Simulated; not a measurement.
HOS, SMILES `O[S+]` (charge 1, multiplicity 1).

Z-matrix (Å, degrees):
```
O
H 1 0.9919
S 1 1.5335 2 115.81
```
Charge +1, spin multiplicity 1.

Q: Give the natural occupations of the active orbitals, the CASSCF energy and the corrected energy for all-electron SC-NEVPT2@CASSCF(2e,2o)/cc-pVTZ // B3LYP-D3(BJ)/def2-TZVP run with an electronic-structure code.

A: 
* **natural occupations**: 1.92, 0.08
* **CASSCF energy**: -472.6400 Ha
* **corrected energy**: -473.0016 Ha
